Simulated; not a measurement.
Reactions of C2H9NOSi, SMILES `CO[SiH2]CN`.

Computed with an electronic-structure code on PBE0-D4/def2-TZVP structures; ΔE is electronic, products minus reactants. CCSD(T)/CBS adds triple-zeta CCSD(T) − MP2 to the extrapolated MP2 energy (def2 sets, frozen cores). This one scheme is used for every species. DFT in def2-TZVPP. One conformer a species, not always the lowest.

```tsv
reaction	CCSD/CBS(def2) (kJ/mol)	MP2/CBS(def2) (kJ/mol)	PBE0-D4 (kJ/mol)	CCSD(T)/CBS(def2) (kJ/mol)
`CO[SiH2]CN` + H₂S → `CO[SiH2]CS` + NH₃	-40	-48	-40	-42
`CO[SiH2]CN` + `PS` → `NCSP` + `CO[SiH3]`	24	17	18	21
`CO[SiH2]CN` + `BC#C` → `B[SiH2]CN` + `C#COC`	260	271	237	260
`CO[SiH2]CN` → `NC[SiH3]` + `C=O`	202	212	206	201
`CO[SiH2]CN` → CH₃NH₂ + `CO[SiH]`	170	187	179	172
`CO[SiH2]CN` + `F[SiH](F)S` → `CO[SiH2]S[SiH](F)F` + CH₃NH₂	-81	-87	-83	-82
`CO[SiH2]CN` + HCl → `NC[SiH2]Cl` + CH₃OH	-8	-11	-14	-8
`CO[SiH2]CN` → `CO[SiH](C)N`	-164	-170	-158	-164
`CO[SiH2]CN` → `NCOC[SiH3]`	146	151	135	144
`CO[SiH2]CN` → `OCCN[SiH3]`	54	54	51	53
```

Largest T1 diagnostic: 0.015, for `CO[SiH]`.

Wall times of runs on species here: PBE0-D4/def2-TZVP vibrational analysis (16 runs), 1.5 s to 3.7 min each. They ran on 2 to 4 threads of various AMD EPYC, Arm Neoverse and Intel Xeon processors (where recorded). Some shared hosts; development build.
